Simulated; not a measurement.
Task: Isoelectronic series with 17 electrons, each ion in its NIST ground configuration. Method: Dirac Kohn-Sham, PBEsol, spin-unpolarised, spherical densities, finite nucleus; open shells fill j = l - 1/2 first; Fermi nuclear charge, rms radius of each element as measured or else 0.836 A^(1/3) + 0.57 fm; computed with a radial shooting solver on a logarithmic mesh with Libxc functionals. Total energies (hartree) and orbital eigenvalues (Ry):

ion,configuration,E (hartree),3p3/2,3p1/2,3s1/2,2p3/2
Lr86+,[Ne] 3s2 3p5,-27605.7614,-942.9064,-1081.009,-1103.601,-2230.954
Rf87+,[Ne] 3s2 3p5,-28277.3247,-964.6751,-1110.209,-1133.119,-2280.098
Sg89+,[Ne] 3s2 3p5,-29661.4554,-1009.036,-1170.587,-1194.093,-2380.099
Bh90+,[Ne] 3s2 3p5,-30374.8724,-1031.631,-1201.810,-1225.589,-2430.959
Hs91+,[Ne] 3s2 3p5,-31103.4079,-1054.504,-1233.758,-1257.798,-2482.394
Mt92+,[Ne] 3s2 3p5,-31845.9758,-1077.656,-1266.445,-1290.676,-2534.409
Ds93+,[Ne] 3s2 3p5,-32604.6926,-1101.089,-1299.911,-1324.313,-2587.001

Estimate the row of Db88+ ([Ne] 3s2 3p5).

Result: E (hartree) -28962.4184; 3p3/2 -986.7181; 3p1/2 -1140.061; 3s1/2 -1163.276; 2p3/2 -2329.812.

Time and hardware: 8 timed runs behind this took 0.07 s of wall time each, on one thread (processor not recorded).
